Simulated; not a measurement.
# Ligand exchange: C3H6 + GaH2(SH) → C2H4S + GaH2(CH3)

Species: C3H6 `C=CC`, singlet; GaH2(SH), singlet; C2H4S `C=CS`, singlet; GaH2(CH3), singlet. The partners trade CH3 for SH: C–CH3 and Ga–SH bonds give way to C–SH and Ga–CH3.

Shapes, held fixed at every level: PBE0-D4/def2-TZVP. Flexible molecules stand in one conformer, not always the lowest. Programs: an electronic-structure code. Electronic energies: no zero-point or thermal term.

```tsv
level	kind	ΔE (kJ/mol)	less CCSD(T)/def2-TZVPP	core time (sum over the molecules)
PBE-D4/def2-TZVPP	GGA	+118.6	-6.1	10 s
B3LYP-D4/def2-TZVPP	global hybrid	+123.0	-1.7	15 s
PBE0-D4/def2-TZVPP	global hybrid	+123.8	-0.9	11 s
wB97M-V/def2-TZVPP	range-separated hybrid	+123.1	-1.6	42 s
wB97X-V/def2-TZVPP	range-separated hybrid	+123.4	-1.3	32 s
MP2/def2-TZVPP	perturbation theory	+123.2	-1.5	–
CCSD(T)/def2-TZVPP	coupled cluster or CI	+124.7	0.0	99 s
```

The highest level, CCSD(T)/def2-TZVPP, gives ΔE = +124.7 kJ/mol; the levels span +118.6 to +124.7. The column of differences is taken from that level and isn't an error. No measured value is set beside it here. Relativity is left out for Ga unless named. Correlated rows may include outer-core shells of Ga, which these sets cover unevenly. Core time is wall time times threads, on shared x86 and Arm servers, and rough.

Time and hardware: 26 timed runs behind this (inputs of 5 to 9 atoms) took 1.1 to 38 s of wall time each (median 3 s), on 2 threads of AMD EPYC 7R13 (where recorded). Of these: PBE-D4/def2-TZVPP single point (4 runs), 1.1 to 1.6 s each; PBE0-D4/def2-TZVP vibrational analysis (2 runs), 30 to 38 s each. This isn't a like-for-like benchmark. Some hosts were shared with other jobs. The program was a development build.
